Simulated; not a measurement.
PBE against PBE0 for ReH4. Each level is taken at its own relaxed geometries (where no basis is named, def2-TZVP with def2 ECPs; DFT functionals carry a dispersion term only where D3 is named).

The structure compared is the lowest at PBE0 among those that both levels reach and that pass the checks made (modes over 15 cm⁻¹, clear bonding, no singlet with degenerate open orbitals and, where defined, T1 under 0.022 for singlets or 0.03 for open shells and <S²> within 0.1 of the pure value). Its geometry at PBE0:

```xyz
5

Re     0.0000     0.0000     0.0000
H      0.0304    -0.0373     1.6400
H      1.5465     0.0332    -0.5471
H     -0.7768     1.3328    -0.5586
H     -0.8002    -1.3289    -0.5344
```
Charge 0, spin multiplicity 2.

| quantity | PBE | r2SCAN | B3LYP (VWN5) | PBE0 | PBE − PBE0 |
|---|---|---|---|---|---|
| quartet above doublet (kcal/mol) | 5.6 | - | 6.0 | 2.1 | +3.5 |
| mean Re–H bond of the doublet (Å) | 1.648 | 1.641 | 1.650 | 1.641 | +0.008 |
| highest mode of the doublet (cm⁻¹) | 2114 | 2163 | 2133 | 2169 | -56 |
| harmonic zero-point energy of the doublet (kcal/mol) | 16.65 | 17.21 | 16.61 | 17.08 | -0.44 |

A dash: that level gave no like point that passes the checks.

Energy differences are electronic, without zero-point terms. Open shells are unrestricted. Only some starts were tried; other isomers or loose complexes may lie lower. Modes are matched by rank, not by symmetry. The multiplicity alone is fixed; the levels may sit in different spatial states. CCSD(T) was run as well, but none of its ends passes the checks.

PBE0 is itself an approximate functional, so these are differences between two approximations. Differences are taken before rounding.
Like structures have the same bonds, angles within 12° and torsions within 30°; open shells and d-metal species must also agree within 0.045 Å and 12 % in the top mode, and such a diatomic may not be both longer by over 0.015 Å and stiffer by over 3 % at one level, to screen out the grossest mismatches of electronic state.
Spin–orbit coupling is left out, which matters for heavy atoms.
Bonds are judged by distance (1.2 times the sum of covalent radii, 1.32 for bridging hydrogen, 1.5 where pieces are held stiffly; atoms across a flat four-ring of two O, N, S or halogen bridges, and doubly bridged s-block atoms, are not joined).
